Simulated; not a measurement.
A nudged elastic band was laid between two geometries of CH₄BCl₂N (9 atoms, charge 0, multiplicity 1).

Method: UKS PBE-D4/def2-SVP.

| Item | Value |
| --- | --- |
| movable images | 7 |
| climbing image | yes |
| spring | 5.0 eV/Å² |
| optimiser | quadratic models (default) |
| start path | through a guess of the saddle point |
| force threshold | 0.05 eV/Å |
| iteration limit | 60 |
| end points | relaxed |

First end point:

```xyz
9
Properties=species:S:1:pos:R:3
N -0.995 0.162 0.841
C 0.348 -0.424 0.579
B 0.635 0.042 -0.889
Cl 0.029 -0.888 -2.271
Cl 1.370 1.622 -1.214
H -0.972 1.186 0.739
H -1.683 -0.189 0.163
H 1.064 -0.034 1.329
H 0.292 -1.523 0.707
```

Last end point:

```xyz
9
Properties=species:S:1:pos:R:3
N -0.766 -0.393 0.772
C 0.512 0.249 0.413
B 0.794 0.386 -1.011
Cl -0.483 -0.261 -2.186
Cl 2.251 1.117 -1.729
H -1.436 0.203 1.298
H -1.210 -0.620 -0.157
H 1.115 0.555 1.278
H -0.688 -1.284 1.304
```

**Question.** Which bonds break or form, and what moves?

**Answer.** Bonds broken: C2–H9. Bonds formed: N1–H9.

**Question.** Give the energies along the band, and the barrier.

**Answer.** The forces met the threshold. The highest image is number 6 of 0 to 8, 2.18 eV above the first end and 1.26 eV above the last; the last end lies 0.92 eV above the first. The profile has 2 maxima (images 2, 6) with wells between them (image 3): this band takes more than one step, which may be the mechanism or a detour left from its start path. Neighbouring images differ by up to 1.7 eV, so the band resolves the path poorly. A vibrational analysis at the climbing image gives one clearly imaginary mode, 1456i cm⁻¹: a first-order saddle point. The orbitals stay closed-shell, which can raise the energy where a bond breaks towards radicals; this wasn't checked here.

```
image  path coordinate (Å)  energy (eV)  C2–H9 (Å)  N1–H9 (Å)
    0                 0.00         0.00       1.11       2.12
    1                 0.72         0.03       1.11       2.12
    2                 1.44         0.05       1.12       2.12
    3                 2.16         0.02       1.12       2.11
    4                 2.88         0.05       1.12       2.13
    5                 3.60         0.49       1.11       1.88
    6                 4.32         2.18       1.35       1.20
    7                 5.01         1.09       2.01       1.03
    8                 5.71         0.92       2.14       1.04
```

**Question.** What is the geometry of the highest image?

**Answer.** 
```xyz
9
Properties=species:S:1:pos:R:3:forces:R:3
N -0.997 -0.363 0.786 0.00 0.00 -0.04
C 0.397 0.235 0.417 -0.02 -0.01 0.01
B 0.800 0.264 -1.008 -0.01 -0.02 -0.01
Cl -0.356 -0.362 -2.255 0.01 0.01 0.01
Cl 2.392 0.834 -1.551 0.00 0.01 0.00
H -1.468 0.078 1.584 0.02 0.00 0.00
H -1.573 -0.447 -0.065 -0.01 0.01 0.01
H 0.876 0.722 1.275 0.00 0.01 0.00
H 0.018 -1.007 0.800 0.01 0.00 0.02
```

Run time: 3 min on 2 threads of Intel(R) Xeon(R) 6975P-C (Granite Rapids) (shared host), peak memory 0.21 GiB.
